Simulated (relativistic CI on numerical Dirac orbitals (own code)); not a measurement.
Th4+: M4,5 absorption edge

Computed with this model: Dirac-Coulomb-Breit CI, orbitals from a KLI potential per configuration, model QED (radiative potential, 1s self-energy scaled to tabulated hydrogen-like ionisation energies), valence Slater integrals scaled by 0.7, multiplet model of core-to-valence dipole absorption; configurations [Xe] 4f14 5d10 6s2 6p6 → [Ar] 3d9 4s2 4p6 4d10 4f14 5s2 5p6 5d10 5f 6s2 6p6; 300 K; Lorentzian 3 eV and Gaussian 0.5 eV FWHM. Energies are those of the free ion, without screening or charge transfer. The branching ratio is the share of the lower-energy edge in the whole absorption, uncertain by about 0.02 where the edges overlap. S is read from ⟨S²⟩ = S(S + 1).

free ion: ground-state S = 0.00, centroid 3397.52 eV, branching ratio 0.610. Peaks (eV, height): 3336.0 (100), 3493.5 (64).

The statistical ratio of this edge is 3/5 = 0.600. Values above it arise where the holes sit mainly in the j = l + 1/2 valence subshell or the ground state has high spin; values below it where core-valence Coulomb terms move weight to the upper edge, as in nearly empty shells. At deep edges of heavy elements the radial integrals of the two core levels differ, which raises the baseline.

Strongest unbroadened transitions for free ion:

```
Energy (eV)  Relative strength
    3334.14                0.0
    3336.12              100.0
    3493.53               64.0
```
